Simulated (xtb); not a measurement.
Here is a job for xtb.
```
$ xtb mol.xyz --gfn 2 --json

# file mol.xyz
3

O     -1.30858110     0.55019170     0.03169236
Se     0.01459899    -0.28855533    -0.02417049
O      1.24653537     0.67616846     0.07103224
```

### Question
Predict the total energy from GFN2-xTB run with xtb.

### Answer
-11.2450 Eh

### Question
What is the computed dipole moment (GFN2-xTB)?

### Answer
3.24 D

### Question
Give the HOMO-LUMO gap at the level GFN2-xTB.

### Answer
2.50 eV

### Question
Estimate the partial charges in atom order that GFN2-xTB returns for this input.

### Answer
O1 -0.33, Se2 0.66, O3 -0.33
